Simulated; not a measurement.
Starting geometry of a relaxation: Ga(Me)2(NH2) (intended: SMILES [CH3][Ga]([CH3])[NH2]), all coordinates scaled by 1.25.

```xyz
12

Ga     0.1206    -0.0381     0.0972
C     -1.7545    -1.7445    -0.0940
H     -1.2871    -2.9230    -0.6025
H     -2.7535    -1.2953    -0.9088
H     -2.2860    -2.0048     1.1364
C      0.3041     2.2040    -1.0864
H      1.1112     2.1054    -2.1836
H      0.8402     3.1455    -0.2551
H     -0.9203     2.6409    -1.5062
N      1.8097    -0.5590     1.5444
H      2.8486     0.1404     1.7290
H      1.9669    -1.6716     2.1296
```
Charge 0, spin multiplicity 1.

The numbers are results of PBE0/def2-TZVP, restricted as run, not measurements.

After 51 energy evaluations the energy has fallen by 240.3 kcal/mol and the intended bonds are there. Against the start: Newly counted bonds include Ga1–C2 (2.54 → 1.97 Å), Ga1–C6 (2.54 → 1.97 Å), C2–H3 (1.37 → 1.09 Å), C2–H4 (1.37 → 1.09 Å), C2–H5 (1.37 → 1.09 Å), C6–H7 (1.37 → 1.09 Å), C6–H8 (1.37 → 1.09 Å), C6–H9 (1.37 → 1.09 Å). The end point (C1): minimum.

Final geometry:
```xyz
12

Ga     0.0898    -0.0211     0.1008
C     -1.3056    -1.3852    -0.1569
H     -1.1413    -1.9222    -1.0951
H     -2.2956    -0.9272    -0.2170
H     -1.3109    -2.1153     0.6542
C      0.2883     1.6454    -0.9274
H      0.3663     1.4332    -1.9966
H      1.1739     2.2056    -0.6229
H     -0.5862     2.2867    -0.7900
N      1.3185    -0.3343     1.4135
H      2.0832     0.2818     1.6314
H      1.3197    -1.1475     2.0057
```

Bonds are judged by distance (1.2 times the sum of covalent radii, 1.32 for bridging hydrogen, 1.5 where pieces are held stiffly; atoms across a flat four-ring of two O, N, S or halogen bridges, and doubly bridged s-block atoms, are not joined).
